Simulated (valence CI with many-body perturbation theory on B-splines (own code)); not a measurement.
## A CI+MBPT run for U XI

Level of theory: relativistic CI+MBPT: four valence electrons over a frozen Dirac-Fock core [Xe] 4f14 5d10, radial functions for each j: 7 s, 7 p, 7 d, 7 f, 4 g, 2 h, with the one-electron correlation potential Σ1 (screened to all orders), the two-electron term Σ2, the three-electron term Σ3, Breit, model QED; selected single and double excitations, second order for the rest, scaled by the run's own slope (own B-spline code, finite nucleus).

Command, and the settings that its task file holds:

```sh
python run_cv.py task.json out
```

```
atom U  Z=92  mass_number=238  rms_radius_fm=5.8571
core [Xe] 4f14 5d10
valence 6s2 6p2
avg = 1
basis = M
beyond = 1
breit = 1
cap = 32000
capref = 2200
cscale = 1
de = 0.0
dress = 0
eps = 2e-08
extrap = 1
h = 0.27
hh = 1
l2 = 3
lcore = 6
maxit = 60
n2 = 5
natural = 1
nlev = 190
nno = [4, 4, 4, 5, 3, 2]
nroot = 40
nsp = [3, 3, 3, 2, 1, 0]
pt2 = 1
qed = 1
rpa = 1
s1 = 1
s2 = 1
s3 = 1
screen = 1
tol = 2e-05
whole = 1
```

Problem. Roughly how long does this run take on one core of Intel(R) Xeon(R) Processor @ 2.30GHz, and how much memory?

Solution. 9.4 min on 1 thread of Intel(R) Xeon(R) Processor @ 2.30GHz (shared host), peak memory 1.2 GiB.

Log. The first blocks belong to the next ion, which gives the ionisation energy. Fields: 2J, parity (1 odd), roots, reference size, generating configurations, candidates as configurations/state functions, variational space P, stored matrix elements, Davidson steps; e2 is the range of second-order energies in hartree. The first line gives the box (bohr), its intervals, the orbitals and the steps of their self-consistent field. Window is the range of levels sought, series limit the energy at which the first omitted orbital would enter, core excitation an estimate of the first excitation out of the core, left out the lowest levels not solved, and shifts from estimates the range by which levels moved from their first estimate, all in cm⁻¹.

```
rmax 12.3 intervals 62 orbitals 61 references ['6s2 6p2', '5f 6s2 6p', '5f2 6s2', '6s 6p3', '6s2 6p 6d'] scf 6 t 2.3
2J=1 par=1 roots 2 ref 25 generators 9 cand 4550/6868 P 1385/2016 nnz 0 it 6
2J=1 par=1 roots 2 ref 25 generators 28 cand 7810/12091 P 2183/3196 nnz 1.3e+06 it 5
   second order: generators 50 cand 8623/13576 e2 -0.00003 -0.00001
reference levels 1527, estimated 808, window 560203 1/cm; series limit 863237, core excitation 712329
2J=0 par=0 roots 7 ref 62 generators 32 cand 23383/46947 P 4021/6400 nnz 2.3e+06 it 5
2J=0 par=0 roots 7 ref 62 generators 78 cand 46030/103413 P 8717/15242 nnz 9.8e+06 it 8
   second order: generators 155 cand 78706/186502 e2 -0.00010 -0.00002
2J=2 par=0 roots 6 ref 142 generators 27 cand 23532/110236 P 2293/7250 nnz 4.3e+06 it 8
2J=2 par=0 roots 6 ref 142 generators 87 cand 58399/321789 P 7312/27399 nnz 4.1e+07 it 8
   second order: generators 163 cand 78305/450952 e2 -0.00018 -0.00004
2J=4 par=0 roots 12 ref 212 generators 42 cand 22900/173535 P 2315/8132 nnz 5.8e+06 it 10
2J=4 par=0 roots 12 ref 212 generators 115 cand 56121/479746 P 6810/31995 nnz 6.1e+07 it 10
   second order: generators 231 cand 91643/825800 e2 -0.00066 -0.00011
2J=6 par=0 roots 7 ref 211 generators 28 cand 19565/173308 P 1949/8135 nnz 6.4e+06 it 7
2J=6 par=0 roots 7 ref 211 generators 81 cand 46071/441257 P 5996/32000 nnz 6.9e+07 it 8
   second order: generators 149 cand 72384/771773 e2 -0.00059 -0.00013
2J=8 par=0 roots 7 ref 194 generators 32 cand 22991/225561 P 1924/8081 nnz 6.3e+06 it 7
2J=8 par=0 roots 7 ref 194 generators 82 cand 42377/468896 P 5877/31999 nnz 7.3e+07 it 8
   second order: generators 158 cand 72358/856707 e2 -0.00078 -0.00016
2J=10 par=0 roots 3 ref 137 generators 17 cand 17628/149814 P 1452/6400 nnz 4.4e+06 it 5
2J=10 par=0 roots 3 ref 137 generators 47 cand 36228/372946 P 5300/30217 nnz 6.8e+07 it 7
   second order: generators 77 cand 47686/501256 e2 -0.00034 -0.00009
2J=4 par=1 roots 40 ref 82 generators 53 cand 27581/207805 P 1566/6570 nnz 4.8e+06 it 11
2J=4 par=1 roots 40 ref 82 generators 138 cand 60268/523752 P 6322/31999 nnz 6.4e+07 it 11
   second order: generators 317 cand 93153/869313 e2 -0.00149 -0.00050
2J=2 par=1 roots 29 ref 64 generators 46 cand 27508/147279 P 2114/6399 nnz 3.9e+06 it 10
2J=2 par=1 roots 29 ref 64 generators 128 cand 60501/368581 P 8061/31996 nnz 5.4e+07 it 10
   second order: generators 299 cand 97229/628986 e2 -0.00079 -0.00019
2J=6 par=1 roots 40 ref 77 generators 54 cand 32935/298478 P 1414/6568 nnz 5.2e+06 it 12
...
2J=12 par=1 roots 15 ref 26 generators 68 cand 43991/451313 P 5385/31998 nnz 8.1e+07 it 9
   second order: generators 153 cand 65622/687361 e2 -0.00068 -0.00022
2J=14 par=1 roots 6 ref 13 generators 11 cand 13214/114315 P 1530/6392 nnz 4.8e+06 it 8
2J=14 par=1 roots 6 ref 13 generators 38 cand 28569/253571 P 5445/32000 nnz 9e+07 it 8
   second order: generators 90 cand 47217/438364 e2 -0.00021 -0.00006
2J=16 par=1 roots 2 ref 6 generators 5 cand 4163/25729 P 1688/6398 nnz 5.6e+06 it 5
2J=16 par=1 roots 2 ref 6 generators 20 cand 21068/160481 P 3315/15787 nnz 2.8e+07 it 6
   second order: generators 42 cand 33506/267723 e2 -0.00014 -0.00006
left out: unestimated 771857, estimated 593587, shifts from estimates -298 to 328
operators 20.1
```

The Davidson iterations converged.

No measured levels were compared; by estimate levels hold to about 250 cm⁻¹ or 0.2 % of their energy and the worst to 1 %, as in measured heavy ions of charge 2 to 7; those with d or f electrons hold less well. Among the levels kept, up to 380 cm⁻¹ of a level comes from second order outside the variational space, and about a tenth of that is noise between levels of different J, which matters for small intervals. Excitations out of the core, of the other parity, are not computed and may begin above about 70.7 eV (a cautious bound); beyond it only levels of the ground parity were kept, without lifetimes.

```yaml
Valence_energy: -28.5073 hartree
Ionisation_energy: "158.64 eV (NIST: 158 ± 2.4 eV (theoretical))"
Reference_configurations_for_the_orbitals: 6s2 6p2, 5f 6s2 6p, 5f2 6s2, 6s 6p3, 6s2 6p 6d
Radial_orbitals: 61
Box_radius: 12.27 bohr
Largest_variational_space: 32000
Lowest_levels: (6s^2 6p1/2^2) J=0 0.000, (6s^2 6p1/2 6p3/2) J=1 12.312, (6s^2 6p1/2 6p3/2) J=2 13.128, (5f5/2 6s^2 6p1/2) J=3 17.728, (5f5/2 6s^2 6p1/2) J=2 18.952, (5f7/2 6s^2 6p1/2) J=3 19.303, (5f7/2 6s^2 6p1/2) J=4 19.637, (6s^2 6p3/2^2) J=2 26.401, (6s^2 6p3/2^2) J=0 28.659, (5f5/2 6s^2 6p3/2) J=3 30.897, (5f5/2 6s^2 6p3/2) J=4 31.641, (5f5/2 6s^2 6p3/2) J=2 31.853, (5f5/2 6s^2 6p3/2) J=1 32.445, (5f7/2 6s^2 6p3/2) J=5 32.475 eV
```

Levels are named by their leading jj configuration (3d3/2^4 stands for four electrons in 3d with j = 3/2), which in mixed levels can hold well under half, so a name can repeat and another be missing.
